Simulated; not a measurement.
Calculated with an electronic-structure code (gas phase, PBE0-D4/def2-TZVP geometries, no zero-point term in ΔE). CBS: MP2 limit from def2 TZ/QZ plus the TZ coupled-cluster correction, frozen cores. This one scheme is used for every species. DFT in def2-TZVPP. One conformer a species, not always the lowest.

`C[Si](C)(N)F` + H–F → `C[Si](C)(F)F` + NH₃  (ligand exchange at the Si–N bond)

CCSD(T)/CBS gives -21.5 kcal/mol.

Task: Another level gave -22.6 kcal/mol. Which?
A. HF/def2-TZVPP
B. BHLYP/def2-TZVPP
C. PBE-D4/def2-TZVPP
D. r2SCAN0-D4/def2-TZVPP

Result: D. r2SCAN0-D4 -22.6, PBE-D4 -21.0, BHLYP -24.2, HF/def2-TZVPP -25.4 kcal/mol.

Largest T1 diagnostic among the species: 0.011.

The D4 term adds +1.6 kcal/mol with B3LYP and +0.9 kcal/mol with PBE0; it sums over pairs of atoms, weighted by their polarisabilities, and B3LYP, whose exchange is more repulsive, gets the larger term. Leaving LDA and LC-ωPBE aside and taking each functional with its dispersion term where it has one, the values, not all of them listed here, spread over 4.4 kcal/mol, from B97M-V to revPBE-D4. LDA lies +1.7 kcal/mol from PBE without D4.

B3LYP here is the variant with VWN-RPA as its local correlation; programs differ in this.

CCSD(T)/CBS has its own doubt, a few kJ/mol and more with outer-core shells, so smaller differences from it don't rank the levels.

Wall-clock times of runs on species here (2 to 13 atoms): revPBE-D4/def2-TZVPP single point (4 runs), 0.15 to 1.9 s each; CCSD(T)/def2-TZVPP single point (4 runs), 0.25 s to 2.7 min each. They ran on 2 to 4 threads of various AMD EPYC, Arm Neoverse and Intel Xeon processors (where recorded). Some hosts were shared, so the times are rough. The program was a development build.
